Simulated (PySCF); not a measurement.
Geometries of 5 isomers of C4H8OSi, from PySCF, PBE0-D3(BJ)/def2-SVP geometry optimisation, gas phase. One conformer each, no zero-point energy, no frequencies.

Task: Which is lowest in electronic energy at this level?
A.
```xyz
14
angstrom
O      0.736    1.901    1.722
C      0.741    0.998    0.939
C      1.767    0.462   -0.054
C      0.841   -0.754   -0.287
C     -0.261   -0.097    0.593
Si    -1.797    0.523   -0.325
H      2.763    0.269    0.374
H      1.890    1.125   -0.925
H      0.570   -0.945   -1.335
H      1.231   -1.687    0.142
H     -0.598   -0.670    1.474
H     -2.639    1.370    0.568
H     -2.593   -0.647   -0.806
H     -1.360    1.324   -1.510
```
B.
```xyz
14
angstrom
Si     2.562    0.553    0.640
O      1.060    0.081    0.071
C     -0.107    0.184    0.756
C     -1.270   -0.190    0.246
C     -2.714   -0.328    0.421
C     -2.023   -0.742   -0.875
H      2.914   -0.203    1.881
H      2.572    2.015    0.951
H      3.523    0.245   -0.450
H     -0.049    0.597    1.773
H     -3.096   -1.122    1.074
H     -3.339    0.573    0.404
H     -1.935   -1.813   -1.091
H     -2.177   -0.118   -1.763
```
C.
```xyz
14
angstrom
C      1.959   -0.009   -0.323
C      1.422   -0.049    1.085
O      2.146   -0.105    2.054
Si    -0.474   -0.022    1.363
C     -1.573    0.795    0.089
C     -1.594   -0.730    0.041
H      1.551    0.857   -0.869
H      1.642   -0.913   -0.868
H      3.056    0.042   -0.300
H     -0.890   -0.059    2.784
H     -2.485    1.293    0.439
H     -1.112    1.319   -0.756
H     -1.139   -1.211   -0.832
H     -2.519   -1.226    0.356
```
D.
```xyz
14
angstrom
C      2.245    0.746    0.142
C      1.148    0.067    0.433
C      0.454   -1.224    0.514
C     -0.259    0.092    0.821
O     -1.195    0.605   -0.064
Si    -2.774    0.056   -0.097
H      2.257    1.839    0.186
H      3.166    0.239   -0.159
H      0.659   -1.915    1.341
H      0.202   -1.713   -0.435
H     -0.484    0.283    1.881
H     -3.412    0.215    1.247
H     -2.832   -1.388   -0.483
H     -3.480    0.888   -1.107
```
E.
```xyz
14
angstrom
C      2.250    1.048   -0.157
C      1.707   -0.143    0.115
C      0.276   -0.431    0.019
C     -0.233   -1.646    0.299
O     -0.471    0.628   -0.372
Si    -2.133    0.665   -0.615
H      1.623    1.885   -0.472
H      3.327    1.213   -0.070
H      2.334   -0.982    0.431
H     -1.301   -1.869    0.231
H      0.431   -2.453    0.609
H     -2.855    0.349    0.653
H     -2.427    2.053   -1.054
H     -2.528   -0.318   -1.667
```

Result: E. That is `C=CC(=C)O[SiH3]`, 2.8 kcal/mol below the next.

```
             SMILES                      atoms numbered as above      E (Eh)  relative (kcal/mol)  relative (kJ/mol)  dipole (D)
    C=CC(=C)O[SiH3]   [CH2:1]=[CH:2][C:3](=[CH2:4])[O:5][SiH3:6]  -521.28718                  0.0                0.0        0.48
O=C1CC[C@@H]1[SiH3]  [O:1]=[C:2]1[CH2:3][CH2:4][C@@H:5]1[SiH3:6]  -521.28279                  2.8               11.5        2.70
    CC(=O)[SiH]1CC1  [CH3:1][C:2](=[O:3])[SiH:4]1[CH2:5][CH2:6]1  -521.26451                 14.2               59.5        2.59
     [SiH3]OC=C1CC1    [SiH3:1][O:2][CH:3]=[C:4]1[CH2:5][CH2:6]1  -521.25920                 17.6               73.5        0.76
C=C1C[C@@H]1O[SiH3]  [CH2:1]=[C:2]1[CH2:3][C@@H:4]1[O:5][SiH3:6]  -521.25235                 21.9               91.4        1.03
```

As drawn, the highest has a three-membered ring, which the lowest lacks.

Cost: 5 timed runs behind this (PBE0-D3(BJ)/def2-SVP geometry optimisation; inputs of 14 atoms) took 43 s to 2 min of wall time each (median 68 s), on one thread of various Arm Neoverse processors. The hosts were shared with other jobs.
